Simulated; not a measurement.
Fr4+, configuration [Xe] 4f14 5d9.5 6s2 6p3 7s0.5 (fractional occupations, a model configuration). All-electron calculation, Dirac Kohn-Sham, exchange-only LDA, spin-unpolarised, spherical densities, finite nucleus; open shells fill j = l - 1/2 first; Fermi nuclear charge, rms radius 5.6951 fm. Program: a radial shooting solver on a logarithmic mesh with Libxc functionals.

X-ray form factor f0, the Fourier transform of the density (f0(0) = 83):

sin(theta)/lambda (1/angstrom)  f0 (electrons)
0.05                                    82.131
0.1                                     79.774
0.15                                    76.476
0.2                                     72.740
0.25                                    68.899
0.3                                     65.145
0.4                                     58.264
0.5                                     52.342
0.6                                     47.262
0.8                                     39.109
1                                       32.887
1.25                                    26.800
1.5                                     22.126
2                                       16.402

The calculation behind this took 0.16 s of wall time on one thread (processor not recorded).
